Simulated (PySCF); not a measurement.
PySCF job for Al(H)2(OH)(HOMe) (CH7AlO2), SMILES OC.[AlH2][OH] (of its parts, which are bonded in the computed structure), neutral, multiplicity 1, PBE/def2-TZVP. Geometry: B3LYP-D3(BJ)/def2-SVP. The structure was generated by enumeration; whether it is a known compound was not checked.

```python
import numpy as np
from pyscf import gto, scf, dft, lo
from pyscf.data import radii
from pyscf.prop.polarizability import rks as pol

mol = gto.M(
    atom='''
    Al   -1.08035112   -0.00652677   -0.43272905
    H    -2.24432155   -0.34289699    0.60638934
    H    -1.11549539   -0.65975697   -1.89074157
    O    -0.32635027    1.55679521   -0.26502616
    H    -0.75294887    2.28347131    0.19701473
    C     1.67681938   -0.44771338    0.80310940
    O     0.51429681   -1.03570771    0.18864164
    H     1.93515387   -0.99780399    1.72003028
    H     1.40201272    0.59063288    1.02066695
    H     2.52208971   -0.45240696    0.09937188
    H     0.73358535   -1.81881096   -0.33483412
    ''',
    basis='def2-TZVP',
    charge=0,
    spin=0,
    max_memory=1600,
    verbose=4,
)
mf = dft.RKS(mol, xc='pbe').density_fit(auxbasis='def2-universal-jkfit')
mf.grids.level = 3
mf.conv_tol = 1e-10
mf.max_cycle = 100
mf.kernel()
mf.analyze()

dm = mf.make_rdm1()
dma, dmb = (dm[0], dm[1]) if dm.ndim == 3 else (dm / 2, dm / 2)
S, Zs, sl = mol.intor('int1e_ovlp'), mol.atom_charges(), mol.aoslice_by_atom()[:, 2:]
def atom_sum(d, blocks=sl):
    return np.array([d[p0:p1].sum() for p0, p1 in blocks])
pop = {'Mulliken': (atom_sum(np.diag(dma @ S)), atom_sum(np.diag(dmb @ S)))}
for name, c in (('lowdin', lo.orth_ao(mol, 'lowdin', pre_orth_ao=None)), ('meta_lowdin', lo.orth_ao(mol, 'meta_lowdin'))):
    c = S @ c
    pop[name] = (atom_sum(np.diag(c.T @ dma @ c)), atom_sum(np.diag(c.T @ dmb @ c)))
orbo = mf.mo_coeff[:, mf.mo_occ > 0]
c = S @ lo.vec_lowdin(lo.iao.iao(mol, orbo), S)
ref = lo.iao.reference_mol(mol).aoslice_by_atom()[:, 2:]
pop['IAO'] = (atom_sum(np.diag(c.T @ dma @ c), ref), atom_sum(np.diag(c.T @ dmb @ c), ref))
for name, (a, b) in pop.items():
    print(name, 'charges', (Zs - a - b).round(4), 'spin', (a - b).round(4))
PS, RS = (dma + dmb) @ S, (dma - dmb) @ S
mayer = np.array([[(PS[a:b, c:d] * PS[c:d, a:b].T + RS[a:b, c:d] * RS[c:d, a:b].T).sum() for c, d in sl] for a, b in sl])
c = S @ lo.orth_ao(mol, 'lowdin', pre_orth_ao=None)
wa, wb = c.T @ dma @ c, c.T @ dmb @ c
wiberg = np.array([[2 * (wa[a:b, e:f]**2 + wb[a:b, e:f]**2).sum() for e, f in sl] for a, b in sl])
for i in range(mol.natm):
    for j in range(i):
        if max(mayer[i, j], wiberg[i, j]) > 0.1:
            print(f'bond order {mol.atom_symbol(j)}{j + 1}-{mol.atom_symbol(i)}{i + 1}: Mayer {mayer[i, j]:.3f}, Wiberg (Lowdin) {wiberg[i, j]:.3f}')
# multipoles about the centre of nuclear charge
Zn = np.array([gto.charge(mol.atom_pure_symbol(i)) for i in range(mol.natm)])
O = Zn @ mol.atom_coords() / Zn.sum()
R = mol.atom_coords() - O
with mol.with_common_orig(O):
    r, rr = mol.intor('int1e_r'), mol.intor('int1e_rr').reshape(3, 3, mol.nao, mol.nao)
dip = (Zs @ R - np.einsum('xij,ij->x', r, dma + dmb)) * 2.541746473
q2 = np.einsum('a,ax,ay->xy', Zs, R, R) - np.einsum('xyij,ij->xy', rr, dma + dmb)
quad = (1.5 * q2 - 0.5 * np.trace(q2) * np.eye(3)) * 1.3450342
print('dipole / D', dip.round(4), 'traceless quadrupole (Buckingham) / D A', quad.round(4))
# charges fitted to the electrostatic potential on shells of 1.4 to 2.0 van der Waals radii
rv = radii.VDW[Zn]
leb = dft.LebedevGrid.MakeAngularGrid(50)[:, :3]
pts = np.vstack([p for s in (1.4, 1.6, 1.8, 2.0) for i in range(mol.natm) for p in [mol.atom_coord(i) + s * rv[i] * leb]
                 for p in [p[(np.linalg.norm(p[:, None] - mol.atom_coords(), axis=2) >= s * rv - 1e-6).all(1)]]])
A = 1 / np.linalg.norm(pts[:, None] - mol.atom_coords(), axis=2)
V = A @ Zs - np.hstack([np.einsum('gij,ij->g', mol.intor('int1e_grids', grids=p), dma + dmb) for p in np.array_split(pts, 40)])
n = mol.natm
esp = np.linalg.solve(np.block([[A.T @ A, np.ones((n, 1))], [np.ones((1, n)), np.zeros((1, 1))]]), np.r_[A.T @ V, mol.charge])[:n]
print('ESP charges', esp.round(4))
p = pol.Polarizability(mf)
p.max_cycle_cphf = 60
try:
    alpha = p.polarizability()
except RuntimeError as err:
    print('polarisability failed:', err)
```

Log of the run:

```
PySCF version 2.14.0

[INPUT] verbose = 4
[INPUT] num. atoms = 11
[INPUT] num. electrons = 42
[INPUT] charge = 0
[INPUT] spin (= nelec alpha-beta = 2S) = 0
[INPUT] symmetry False subgroup None
[INPUT] Mole.unit = angstrom
[INPUT] Symbol           X                Y                Z      unit          X                Y                Z       unit  Magmom
[INPUT]  1 Al    -1.080351120000  -0.006526770000  -0.432729050000 AA   -2.041567735167  -0.012333807778  -0.817739390643 Bohr   0.0
[INPUT]  2 H     -2.244321550000  -0.342896990000   0.606389340000 AA   -4.241153064959  -0.647981400038   1.145909777456 Bohr   0.0
[INPUT]  3 H     -1.115495390000  -0.659756970000  -1.890741570000 AA   -2.107980780315  -1.246759982073  -3.572983739630 Bohr   0.0
[INPUT]  4 O     -0.326350270000   1.556795210000  -0.265026160000 AA   -0.616712630978   2.941916578935  -0.500826858245 Bohr   0.0
[INPUT]  5 H     -0.752948870000   2.283471310000   0.197014730000 AA   -1.422867150101   4.315135389202   0.372303882205 Bohr   0.0
[INPUT]  6 C      1.676819380000  -0.447713380000   0.803109400000 AA    3.168729388563  -0.846055670503   1.517656814064 Bohr   0.0
[INPUT]  7 O      0.514296810000  -1.035707710000   0.188641640000 AA    0.971880117637  -1.957203917000   0.356481035289 Bohr   0.0
[INPUT]  8 H      1.935153870000  -0.997803990000   1.720030280000 AA    3.656910823192  -1.885576267098   3.250386155159 Bohr   0.0
[INPUT]  9 H      1.402012720000   0.590632880000   1.020666950000 AA    2.649420063957   1.116134383363   1.928780999895 Bohr   0.0
[INPUT] 10 H      2.522089710000  -0.452406960000   0.099371880000 AA    4.766058813484  -0.854925251247   0.187785637683 Bohr   0.0
[INPUT] 11 H      0.733585350000  -1.818810960000  -0.334834120000 AA    1.386275400493  -3.437054586757  -0.632744783960 Bohr   0.0

nuclear repulsion = 174.884976221468
number of shells = 74
number of NR pGTOs = 257
number of NR cGTOs = 172
basis = def2-TZVP
ecp = {}


[settings echo left out]
init E= -434.944606683214
  HOMO = -0.308940773527979  LUMO = -0.0616667759992257  gap/eV = 6.72867
cycle= 1 E= -434.748687592242  delta_E= 0.196  |g|=  1.1  |ddm|= 2.28
  HOMO = -0.0258134473520118  LUMO = 0.00886358696787214  gap/eV = 0.94361
cycle= 2 E= -433.027202330822  delta_E= 1.72  |g|= 2.85  |ddm|= 6.59
  HOMO = -0.196863854175739  LUMO = -0.0205744420234411  gap/eV = 4.79708
cycle= 3 E= -434.929363054572  delta_E= -1.9  |g|= 0.413  |ddm|=  6.4
  HOMO = -0.217133185004346  LUMO = -0.0420310008774881  gap/eV = 4.76477
cycle= 4 E= -434.955012848145  delta_E= -0.0256  |g|= 0.286  |ddm|= 0.416
  HOMO = -0.217348306085698  LUMO = -0.0349710815004635  gap/eV = 4.96274
cycle= 5 E= -434.967757475375  delta_E= -0.0127  |g|= 0.0602  |ddm|= 0.151
  HOMO = -0.213659813951018  LUMO = -0.0341915478645301  gap/eV = 4.88358
cycle= 6 E= -434.968523029357  delta_E= -0.000766  |g|= 0.0195  |ddm|= 0.044
  HOMO = -0.2136003718981  LUMO = -0.0344317221702939  gap/eV = 4.87543
cycle= 7 E= -434.968601436757  delta_E= -7.84e-05  |g|= 0.00583  |ddm|= 0.0131
  HOMO = -0.214068550451462  LUMO = -0.0342911129910083  gap/eV = 4.89199
cycle= 8 E= -434.96860915393  delta_E= -7.72e-06  |g|= 0.000577  |ddm|= 0.00468
  HOMO = -0.214116545104964  LUMO = -0.0342816709941871  gap/eV = 4.89356
cycle= 9 E= -434.968609215002  delta_E= -6.11e-08  |g|= 0.000155  |ddm|= 0.000455
  HOMO = -0.214104005536856  LUMO = -0.0342889559242984  gap/eV = 4.89302
cycle= 10 E= -434.968609220152  delta_E= -5.15e-09  |g|= 3.59e-05  |ddm|= 0.000132
  HOMO = -0.214106050535719  LUMO = -0.0342871825383346  gap/eV = 4.89312
cycle= 11 E= -434.968609220474  delta_E= -3.22e-10  |g|= 6.61e-06  |ddm|= 4.01e-05
  HOMO = -0.214105973725184  LUMO = -0.0342867291201512  gap/eV = 4.89313
cycle= 12 E= -434.968609220487  delta_E= -1.3e-11  |g|= 1.16e-06  |ddm|= 8.51e-06
  HOMO = -0.214105981673865  LUMO = -0.0342869100175879  gap/eV = 4.89313
Extra cycle  E= -434.968609220488  delta_E= -1.59e-12  |g|= 1.15e-06  |ddm|= 2.17e-06
converged SCF energy = -434.968609220488
**** SCF Summaries ****
Total Energy =                        -434.968609220488361
Nuclear Repulsion Energy =             174.884976221467696
One-electron Energy =                 -948.240732629404874
Two-electron Energy =                  338.387147187448818
Two-electron Coulomb Energy =          381.932627552163865
DFT Exchange-Correlation Energy =      -43.545480364715026
HOMO-LUMO gap [eV] =                     4.893126172596983
**** MO energy ****
MO #1   energy= -55.3277767543927  occ= 2
MO #2   energy= -18.8317845567431  occ= 2
MO #3   energy= -18.7027919978844  occ= 2
MO #4   energy= -9.95915194148033  occ= 2
MO #5   energy= -3.88781315684304  occ= 2
MO #6   energy= -2.49387733483534  occ= 2
MO #7   energy= -2.48831402414805  occ= 2
MO #8   energy= -2.48686882765688  occ= 2
MO #9   energy= -1.00767262526423  occ= 2
MO #10  energy= -0.85368078257688  occ= 2
MO #11  energy= -0.668110579361503 occ= 2
MO #12  energy= -0.525702345314215 occ= 2
[...]
 ** Mulliken pop on meta-lowdin orthogonal AOs  **
 ** Mulliken pop  **
pop of  0 Al 1s           1.99997
pop of  0 Al 2s           1.99948
pop of  0 Al 3s           0.88199
pop of  0 Al 4s           0.00314
pop of  0 Al 5s           0.00019
pop of  0 Al 2px          1.99971
pop of  0 Al 2py          1.99973
pop of  0 Al 2pz          1.99974
pop of  0 Al 3px          0.43188
pop of  0 Al 3py          0.32377
pop of  0 Al 3pz          0.69060
pop of  0 Al 4px          0.00546
pop of  0 Al 4py          0.00559
pop of  0 Al 4pz          0.00562
pop of  0 Al 5px          0.00031
pop of  0 Al 5py          0.00024
pop of  0 Al 5pz          0.00024
pop of  0 Al 6px          0.00027
pop of  0 Al 6py          0.00041
pop of  0 Al 6pz          0.00027
pop of  0 Al 3dxy         0.00800
pop of  0 Al 3dyz         0.01186
pop of  0 Al 3dz^2        0.00552
pop of  0 Al 3dxz         0.00603
pop of  0 Al 3dx2-y2      0.00658
pop of  0 Al 4dxy         0.00091
pop of  0 Al 4dyz         0.00033
pop of  0 Al 4dz^2        0.00079
pop of  0 Al 4dxz         0.00078
pop of  0 Al 4dx2-y2      0.00110
pop of  0 Al 4f-3         0.00053
pop of  0 Al 4f-2         0.00022
pop of  0 Al 4f-1         0.00070
pop of  0 Al 4f+0         0.00044
pop of  0 Al 4f+1         0.00026
pop of  0 Al 4f+2         0.00031
pop of  0 Al 4f+3         0.00037
pop of  1 H 1s            1.17640
pop of  1 H 2s            0.00134
pop of  1 H 3s            0.00148
pop of  1 H 2px           0.00141
pop of  1 H 2py           0.00017
pop of  1 H 2pz           0.00118
pop of  2 H 1s            1.18132
pop of  2 H 2s            0.00095
pop of  2 H 3s            0.00140
pop of  2 H 2px           0.00007
pop of  2 H 2py           0.00036
pop of  2 H 2pz           0.00234
pop of  3 O 1s            1.99993
pop of  3 O 2s            1.64177
pop of  3 O 3s            0.00273
pop of  3 O 4s            0.00073
pop of  3 O 5s            0.00008
pop of  3 O 2px           1.78528
pop of  3 O 2py           1.55048
pop of  3 O 2pz           1.78297
pop of  3 O 3px           0.00587
pop of  3 O 3py           0.00434
pop of  3 O 3pz           0.00685
pop of  3 O 4px           0.00040
pop of  3 O 4py           0.00045
pop of  3 O 4pz           0.00012
pop of  3 O 3dxy          0.00238
pop of  3 O 3dyz          0.00122
pop of  3 O 3dz^2         0.00127
pop of  3 O 3dxz          0.00188
pop of  3 O 3dx2-y2       0.00112
pop of  3 O 4dxy          0.00022
pop of  3 O 4dyz          0.00010
pop of  3 O 4dz^2         0.00017
pop of  3 O 4dxz          0.00016
pop of  3 O 4dx2-y2       0.00018
pop of  3 O 4f-3          0.00006
pop of  3 O 4f-2          0.00020
pop of  3 O 4f-1          0.00014
pop of  3 O 4f+0          0.00015
pop of  3 O 4f+1          0.00002
pop of  3 O 4f+2          0.00014
pop of  3 O 4f+3          0.00023
pop of  4 H 1s            0.64987
pop of  4 H 2s            0.00561
pop of  4 H 3s            0.00583
pop of  4 H 2px           0.00162
pop of  4 H 2py           0.00082
pop of  4 H 2pz           0.00160
pop of  5 C 1s            1.99985
pop of  5 C 2s            1.03546
pop of  5 C 3s            0.00291
pop of  5 C 4s            0.00131
pop of  5 C 5s            0.00011
pop of  5 C 2px           0.88911
pop of  5 C 2py           1.11331
pop of  5 C 2pz           1.07973
pop of  5 C 3px           0.00456
pop of  5 C 3py           0.00334
pop of  5 C 3pz           0.00389
pop of  5 C 4px           0.00047
pop of  5 C 4py           0.00036
pop of  5 C 4pz           0.00026
pop of  5 C 3dxy          0.00156
pop of  5 C 3dyz          0.00156
pop of  5 C 3dz^2         0.00171
pop of  5 C 3dxz          0.00232
pop of  5 C 3dx2-y2       0.00127
pop of  5 C 4dxy          0.00011
pop of  5 C 4dyz          0.00013
pop of  5 C 4dz^2         0.00008
pop of  5 C 4dxz          0.00010
pop of  5 C 4dx2-y2       0.00025
pop of  5 C 4f-3          0.00022
pop of  5 C 4f-2          0.00026
pop of  5 C 4f-1          0.00040
pop of  5 C 4f+0          0.00012
pop of  5 C 4f+1          0.00029
pop of  5 C 4f+2          0.00068
pop of  5 C 4f+3          0.00013
pop of  6 O 1s            1.99993
pop of  6 O 2s            1.56633
pop of  6 O 3s            0.00271
pop of  6 O 4s            0.00059
pop of  6 O 5s            0.00008
pop of  6 O 2px           1.54715
pop of  6 O 2py           1.55240
pop of  6 O 2pz           1.73192
pop of  6 O 3px           0.00186
pop of  6 O 3py           0.00393
pop of  6 O 3pz           0.00401
pop of  6 O 4px           0.00038
pop of  6 O 4py           0.00029
pop of  6 O 4pz           0.00028
pop of  6 O 3dxy          0.00108
pop of  6 O 3dyz          0.00206
pop of  6 O 3dz^2         0.00062
pop of  6 O 3dxz          0.00124
pop of  6 O 3dx2-y2       0.00119
pop of  6 O 4dxy          0.00006
pop of  6 O 4dyz          0.00013
pop of  6 O 4dz^2         0.00006
pop of  6 O 4dxz          0.00006
pop of  6 O 4dx2-y2       0.00007
pop of  6 O 4f-3          0.00009
pop of  6 O 4f-2          0.00021
pop of  6 O 4f-1          0.00016
pop of  6 O 4f+0          0.00017
pop of  6 O 4f+1          0.00006
pop of  6 O 4f+2          0.00032
pop of  6 O 4f+3          0.00003
pop of  7 H 1s            0.86533
pop of  7 H 2s            0.00479
pop of  7 H 3s            0.00283
pop of  7 H 2px           0.00013
pop of  7 H 2py           0.00027
pop of  7 H 2pz           0.00058
pop of  8 H 1s            0.82860
pop of  8 H 2s            0.00564
pop of  8 H 3s            0.00347
pop of  8 H 2px           0.00020
pop of  8 H 2py           0.00077
pop of  8 H 2pz           0.00012
pop of  9 H 1s            0.86459
pop of  9 H 2s            0.00460
pop of  9 H 3s            0.00282
pop of  9 H 2px           0.00050
pop of  9 H 2py           0.00011
pop of  9 H 2pz           0.00035
pop of  10 H 1s           0.61533
pop of  10 H 2s           0.00545
pop of  10 H 3s           0.00669
pop of  10 H 2px          0.00053
pop of  10 H 2py          0.00093
pop of  10 H 2pz          0.00129
 [note: PySCF takes these on meta-Lowdin orbitals]
 ** Mulliken atomic charges  **
charge of    0Al =      0.60669
charge of    1H =     -0.18198
charge of    2H =     -0.18644
charge of    3O =     -0.79164
charge of    4H =      0.33465
charge of    5C =     -0.14588
charge of    6O =     -0.41948
charge of    7H =      0.12608
charge of    8H =      0.16120
charge of    9H =      0.12702
charge of   10H =      0.36978
Dipole moment(X, Y, Z, Debye):  3.51632, -1.50702,  1.64618
Mulliken charges [ 0.2904 -0.1456 -0.1385 -0.5725  0.2947 -0.1911 -0.2982  0.1341  0.1566
  0.1355  0.3347] spin [0. 0. 0. 0. 0. 0. 0. 0. 0. 0. 0.]
lowdin charges [-0.1804 -0.1287 -0.1234 -0.1659  0.1655 -0.3151  0.1823  0.1119  0.1323
  0.1154  0.2061] spin [0. 0. 0. 0. 0. 0. 0. 0. 0. 0. 0.]
meta_lowdin charges [ 0.6067 -0.182  -0.1864 -0.7916  0.3346 -0.1459 -0.4195  0.1261  0.1612
  0.127   0.3698] spin [0. 0. 0. 0. 0. 0. 0. 0. 0. 0. 0.]
IAO charges [ 0.7697 -0.2446 -0.2463 -0.8383  0.3511 -0.2315 -0.4494  0.1559  0.1896
  0.1567  0.3871] spin [0. 0. 0. 0. 0. 0. 0. 0. 0. 0. 0.]
bond order Al1-H2: Mayer 0.929, Wiberg (Lowdin) 0.942
bond order Al1-H3: Mayer 0.929, Wiberg (Lowdin) 0.928
bond order Al1-O4: Mayer 1.090, Wiberg (Lowdin) 1.604
bond order Al1-H5: Mayer 0.026, Wiberg (Lowdin) 0.111
bond order O4-H5: Mayer 0.898, Wiberg (Lowdin) 1.036
bond order Al1-C6: Mayer 0.008, Wiberg (Lowdin) 0.108
bond order Al1-O7: Mayer 0.470, Wiberg (Lowdin) 0.811
bond order C6-O7: Mayer 0.906, Wiberg (Lowdin) 1.421
bond order C6-H8: Mayer 0.958, Wiberg (Lowdin) 0.943
bond order C6-H9: Mayer 0.946, Wiberg (Lowdin) 0.913
bond order C6-H10: Mayer 0.964, Wiberg (Lowdin) 0.940
bond order O7-H11: Mayer 0.866, Wiberg (Lowdin) 0.952
dipole / D [ 3.5163 -1.507   1.6462] traceless quadrupole (Buckingham) / D A [[-0.3486 -9.0791  1.5371]
 [-9.0791  6.3372  3.1088]
 [ 1.5371  3.1088 -5.9886]]
ESP charges [ 0.6906 -0.2946 -0.2875 -0.7387  0.3859 -0.096  -0.3714  0.0842  0.1271
  0.1033  0.397 ]
Isotropic polarizability 52.3675560181
Polarizability anisotropy 5.53216384498
 [note: PySCF takes this from the diagonal elements only, in the input axes; it leaves out xy = -1.68, xz = 2.87, yz = 0.77 bohr^3, so the rotation-invariant anisotropy is larger]
```

The calculation finished and met its thresholds.

Cost: around 90 core-seconds (rough).
